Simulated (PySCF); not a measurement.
Spectrum to structure. Method used: PySCF 2.14.0, density-fitted response routines, TDDFT CAM-B3LYP/def2-SVPD, vertical, gas phase, core orbitals frozen in the response. Geometries: PBE0-D3(BJ)/def2-SVP, one conformer each.

```csv
state,E (eV),f,"main configurations (H = HOMO, L = LUMO)"
S1,5.68,0.067,H-1→L (95%)
S2,5.80,0.0001,H→L (91%)
S3,6.22,0.0098,"H→L+1 (86%), H→L+2 (9%)"
S4,6.52,0.032,"H-1→L+1 (60%), H-1→L+4 (18%), H-1→L+2 (15%)"
S5,6.66,0.0001,H-2→L (92%)
S6,7.00,0.0000,"H→L+3 (80%), H-1→L+2 (10%)"
```

Question: Which candidate is it? All have the formula C8H11N.
A. `c1cc(ccc1C)CN`
B. `c1(C(C)C)ccncc1`
C. `CCNc1ccccc1`
D. `CN(C)[C@@]12C=C[C@H]3[C@@H]1[C@H]32`
E. `C=CC(=C)/C=C/C=N/C`

Answer: D. Its S1, at 5.68 eV, is the highest among the candidates; the nearest of the others has S1 at 5.26 eV. S1 is HOMO-1→LUMO (95%). Löwdin shares by element: HOMO (one of a set within 0.03 eV) nitrogen 54%, carbon 22% or more (atoms not listed hold the other 25%); LUMO carbon 71% or more (atoms not listed hold the other 29%). At the same level the other candidates give, for their lowest levels:
- `Cc1ccc(CN)cc1`: 5.26 eV (f 0.005); 5.87 eV (f 0.119); 6.35 eV (f 0.096); 6.55 eV (f 0.062); 6.62 eV (f 0.021); T1 3.98 eV; HOMO -7.90, LUMO 0.73 eV
- `CCNc1ccccc1`: 4.77 eV (f 0.045); 5.52 eV (f 0.227); 5.54 eV (f 0.008); 5.99 eV (f 0.010); 6.22 eV (f 0.004); T1 3.81 eV; HOMO -6.84, LUMO 1.03 eV
- `CC(C)c1ccncc1`: 5.14 eV (f 0.005); 5.39 eV (f 0.000); 5.60 eV (f 0.025); 6.33 eV (f 0.000); 7.17 eV (f 0.435); T1 4.24 eV; HOMO -8.74, LUMO 0.40 eV
- `C=CC(=C)/C=C/C=N/C`: 4.52 eV (f 0.001); 4.82 eV (f 0.748); 5.47 eV (f 0.098); 5.60 eV (f 0.223); 6.48 eV (f 0.003); HOMO -7.69, LUMO -0.67 eV
Triplets come from the Tamm–Dancoff approximation.

Cost: 5 timed runs behind this (TDDFT CAM-B3LYP/def2-SVPD; inputs of 20 atoms) took 2.7 to 7.4 min of wall time each (median 5 min), on one thread (processor not recorded).
